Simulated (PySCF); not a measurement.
A series of related molecules.

All values: PBE0/pcSseg-1 (PySCF) at GFN2-xTB geometries, gas phase, one conformer each.

Question: Rank by dipole moment, lowest first.
A. `[CH3:1][O:2][CH2:3][C:4]1=[C:5]([F:6])[Si@H:7]([O:8][CH3:9])[CH2:10]1` with C1–O2–C3–C4 -177°, O2–C3–C4–C5 -140°, C5–Si7–O8–C9 92°
B. `[CH3:1][O:2][Si@@H:3]1[CH2:4][CH:5]=[C:6]1[F:7]` with C1–O2–Si3–C4 173°
C. `[CH2:1]=[CH:2][C:3]1=[C:4]([F:5])[Si@H:6]([O:7][CH3:8])[CH2:9]1` with C1–C2–C3–C4 180°, C4–Si6–O7–C8 90°
D. `[CH3:1][O:2][Si@H:3]1[CH2:4][C:5]([CH2:6][OH:7])=[C:8]1[F:9]` with C1–O2–Si3–C4 -174°, C4–C5–C6–O7 -158°, C5–C6–O7–H -42°
E. `[CH3:1][O:2][Si@H:3]1[CH2:4][C:5]([CH2:6][F:7])=[C:8]1[F:9]` with C1–O2–Si3–C4 -176°, C4–C5–C6–F7 -33°
F. `[CH3:1][O:2][Si@@H:3]1[CH2:4][C:5]([CH2:6][SiH3:7])=[C:8]1[F:9]` with C1–O2–Si3–C4 173°, C4–C5–C6–Si7 -83°

Answer: A (0.99 D), F (1.45 D), C (1.73 D), B (1.98 D), E (2.67 D), D (3.32 D).

Question: Rank by HOMO–LUMO gap, highest first.
A. `CO[Si@H]1CC(C2CC2)=C1F`
B. `CO[Si@@H]1CC(C(F)F)=C1F`
C. `CO[Si@@H]1CC=C1F`
D. `CO[Si@@H]1CC(C(C)=O)=C1F`

Answer: C (7.20 eV), B (7.06 eV), A (6.71 eV), D (5.55 eV).

All values together:

| SMILES | change | formula | μ (D) | HOMO (eV) | LUMO (eV) | lowest IAO charge (e) | highest IAO charge (e) | lowest Hirshfeld charge (e) | highest Hirshfeld charge (e) |
| --- | --- | --- | --- | --- | --- | --- | --- | --- | --- |
| CO[Si@@H]1CC=C1F | parent | C4H7FOSi | 1.98 | -7.23 | -0.03 | -0.623 (O) | +1.111 (Si) | -0.220 (O) | +0.422 (Si) |
| CO[Si@H]1CC(C2CC2)=C1F | H on C replaced by cPr | C7H11FOSi | 1.35 | -6.57 | 0.13 | -0.626 (O) | +1.113 (Si) | -0.222 (O) | +0.414 (Si) |
| C=CCC1=C(F)[Si@@H](OC)C1 | H on C replaced by allyl | C7H11FOSi | 1.63 | -6.99 | -0.16 | -0.624 (O) | +1.112 (Si) | -0.221 (O) | +0.416 (Si) |
| CO[Si@H]1CC(CF)=C1F | H on C replaced by CH2F | C5H8F2OSi | 2.67 | -7.22 | -0.21 | -0.623 (O) | +1.119 (Si) | -0.219 (O) | +0.423 (Si) |
| CO[Si@@H]1CC(C[SiH3])=C1F | H on C replaced by CH2SiH3 | C5H11FOSi2 | 1.45 | -6.75 | 0.01 | -0.625 (O) | +1.111 (Si) | -0.222 (O) | +0.414 (Si) |
| CO[Si@@H]1CC(C(C)=O)=C1F | H on C replaced by COCH3 | C6H9FO2Si | 4.28 | -7.24 | -1.69 | -0.621 (O) | +1.121 (Si) | -0.235 (O) | +0.428 (Si) |
| COCC1=C(F)[Si@H](OC)C1 | H on C replaced by CH2OCH3 | C6H11FO2Si | 0.99 | -6.96 | 0.01 | -0.625 (O) | +1.113 (Si) | -0.221 (O) | +0.419 (Si) |
| C=C(C)C1=C(F)[Si@@H](OC)C1 | H on C replaced by isopropenyl | C7H11FOSi | 1.54 | -6.54 | -0.93 | -0.624 (O) | +1.114 (Si) | -0.221 (O) | +0.416 (Si) |
| CCC1=C(F)[Si@H](OC)C1 | H on C replaced by C2H5 | C6H11FOSi | 1.45 | -6.90 | 0.14 | -0.625 (O) | +1.110 (Si) | -0.222 (O) | +0.414 (Si) |
| C=CC1=C(F)[Si@H](OC)C1 | H on C replaced by vinyl | C6H9FOSi | 1.73 | -6.61 | -1.06 | -0.624 (O) | +1.114 (Si) | -0.221 (O) | +0.418 (Si) |
| CO[Si@@H]1CC(C(F)F)=C1F | H on C replaced by CHF2 | C5H7F3OSi | 3.89 | -7.70 | -0.64 | -0.621 (O) | +1.128 (Si) | -0.217 (O) | +0.433 (Si) |
| CO[Si@H]1CC(CO)=C1F | H on C replaced by CH2OH | C5H9FO2Si | 3.32 | -7.15 | -0.09 | -0.624 (O) | +1.121 (Si) | -0.237 (O) | +0.420 (Si) |

Conformers: `[CH3:1][O:2][Si@@H:3]1[CH2:4][CH:5]=[C:6]1[F:7]` with C1–O2–Si3–C4 173°; `[CH3:1][O:2][Si@H:3]1[CH2:4][C:5]([CH:6]2[CH2:7][CH2:8]2)=[C:9]1[F:10]` with C1–O2–Si3–C4 -172°, C4–C5–C6–C7 34°; `[CH2:1]=[CH:2][CH2:3][C:4]1=[C:5]([F:6])[Si@@H:7]([O:8][CH3:9])[CH2:10]1` with C1–C2–C3–C4 117°, C2–C3–C4–C5 103°, C5–Si7–O8–C9 -93°; `[CH3:1][O:2][Si@H:3]1[CH2:4][C:5]([CH2:6][F:7])=[C:8]1[F:9]` with C1–O2–Si3–C4 -176°, C4–C5–C6–F7 -33°; `[CH3:1][O:2][Si@@H:3]1[CH2:4][C:5]([CH2:6][SiH3:7])=[C:8]1[F:9]` with C1–O2–Si3–C4 173°, C4–C5–C6–Si7 -83°; `[CH3:1][O:2][Si@@H:3]1[CH2:4][C:5]([C:6]([CH3:7])=[O:8])=[C:9]1[F:10]` with C1–O2–Si3–C4 175°, C4–C5–C6–C7 -175°; `[CH3:1][O:2][CH2:3][C:4]1=[C:5]([F:6])[Si@H:7]([O:8][CH3:9])[CH2:10]1` with C1–O2–C3–C4 -177°, O2–C3–C4–C5 -140°, C5–Si7–O8–C9 92°; `[CH2:1]=[C:2]([CH3:3])[C:4]1=[C:5]([F:6])[Si@@H:7]([O:8][CH3:9])[CH2:10]1` with C1–C2–C4–C5 -179°, C5–Si7–O8–C9 -92°; `[CH3:1][CH2:2][C:3]1=[C:4]([F:5])[Si@H:6]([O:7][CH3:8])[CH2:9]1` with C1–C2–C3–C4 107°, C4–Si6–O7–C8 93°; `[CH2:1]=[CH:2][C:3]1=[C:4]([F:5])[Si@H:6]([O:7][CH3:8])[CH2:9]1` with C1–C2–C3–C4 180°, C4–Si6–O7–C8 90°; `[CH3:1][O:2][Si@@H:3]1[CH2:4][C:5]([CH:6]([F:7])[F:8])=[C:9]1[F:10]` with C1–O2–Si3–C4 175°, C4–C5–C6–F7 -56°; `[CH3:1][O:2][Si@H:3]1[CH2:4][C:5]([CH2:6][OH:7])=[C:8]1[F:9]` with C1–O2–Si3–C4 -174°, C4–C5–C6–O7 -158°, C5–C6–O7–H -42°.

Question: Give the shifts from the parent, `CO[Si@@H]1CC=C1F`.

Answer: 
```csv
SMILES,change in μ (D),change in HOMO (eV),change in LUMO (eV)
CO[Si@H]1CC(C2CC2)=C1F,-0.63,+0.66,+0.16
C=CCC1=C(F)[Si@@H](OC)C1,-0.35,+0.24,-0.13
CO[Si@H]1CC(CF)=C1F,+0.69,+0.01,-0.18
CO[Si@@H]1CC(C[SiH3])=C1F,-0.53,+0.48,+0.04
CO[Si@@H]1CC(C(C)=O)=C1F,+2.30,-0.01,-1.66
COCC1=C(F)[Si@H](OC)C1,-0.99,+0.27,+0.04
C=C(C)C1=C(F)[Si@@H](OC)C1,-0.44,+0.69,-0.90
CCC1=C(F)[Si@H](OC)C1,-0.53,+0.33,+0.17
C=CC1=C(F)[Si@H](OC)C1,-0.25,+0.62,-1.03
CO[Si@@H]1CC(C(F)F)=C1F,+1.91,-0.47,-0.61
CO[Si@H]1CC(CO)=C1F,+1.34,+0.08,-0.06
```

Timing: 12 timed runs behind this (PBE0/pcSseg-1 NMR shielding; inputs of 14 to 21 atoms) needed 42 to 86 s of wall time each (median 70 s), on one thread of Arm Neoverse N1 or Arm Neoverse V1. The hosts were shared with other jobs, which can slow a run.
